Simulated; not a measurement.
`[SiH3][SiH2][InH2]` + `N=C=O` → `O=C=[N][InH2]` + disilane at 700 K and 1 bar (cleavage of the In–Si bond).

Program: an electronic-structure code. Geometries: PBE0-D4/def2-TZVP. ΔE: electronic, gas phase. CCSD(T)/CBS is the MP2 limit (def2-TZVPP, def2-QZVPP) plus CCSD(T) − MP2 in def2-TZVPP, frozen cores. This one scheme is used for every species. def2 core potentials past Kr. For In outer-core shells are correlated without core-valence functions, which leaves a few kJ/mol of doubt a bond. Each species was taken in one conformer, which may not be the lowest.

```csv
species,CCSD(T)/CBS energy (Eh),H − E (kJ/mol),S (J/(mol·K))
`[SiH3][SiH2][InH2]`,-772.14490,223.8,507.1
`N=C=O`,-168.51995,89.3,283.6
`O=C=[N][InH2]`,-358.93890,120.8,407.3
`[SiH3][SiH3]`,-581.74359,186.9,363.0
```

H − E and S are ideal-gas, rigid-rotor, harmonic terms from PBE0-D4/def2-TZVP, for one conformer and one mirror image of each species. 1 Eh = 2625.50 kJ/mol, R = 8.31446 J/(mol·K).

**Question.** By hand: ΔE, ΔH, ΔS and ΔG.

**Answer.** ΔE = (-358.93890) + (-581.74359) − (-772.14490) − (-168.51995) = -0.01764 Eh = -46.3 kJ/mol. Δ(H − E) = 120.8 + 186.9 − 223.8 − 89.3 = -5.4, so ΔH = -51.7 kJ/mol. ΔS = 407.3 + 363.0 − 507.1 − 283.6 = -20.4 J/(mol·K). ΔG = -51.7 − 700 × (-20.4)/1000 = -37.4 kJ/mol.

**Question.** By hand: the equilibrium constant, and the temperature at which ΔG would vanish if ΔH and ΔS stayed fixed.

**Answer.** log₁₀ K = −ΔG/(RT ln 10) = 2.8. ΔG = 0 at ΔH/ΔS = 2534 K, far beyond where these terms or the molecules hold.

ΔH outweighs TΔS. A doubt of 5 kJ/mol in ΔE shifts log₁₀ K by 0.4 here. Other conformers and mirror images would add mixing entropy, several J/(mol·K) or more a flexible species. Modes under 60 cm⁻¹, often nearly free rotors, make the harmonic entropy too high. These are equilibria of isolated gas molecules and say nothing of rates. Largest T1 diagnostic: 0.018 (customary marks: 0.02 for closed shells, 0.045 for open ones).

Wall-clock times of runs on species here (4 to 10 atoms): PBE0-D4/def2-TZVPP single point (4 runs), 0.8 to 4.4 s each on 2 to 4 threads; MP2/def2-QZVPP single point (3 runs), 3.8 to 26 s each on 2 to 4 threads; PBE0-D4/def2-TZVP relaxation (4 runs), 6 to 65 s each on 2 to 4 threads; CCSD(T)/def2-QZVPP single point, 28 s on 2 threads. They ran on Arm Neoverse V2 or Intel Xeon 6975P-C (where recorded). Some hosts were shared, so the times are rough. The program was a development build.
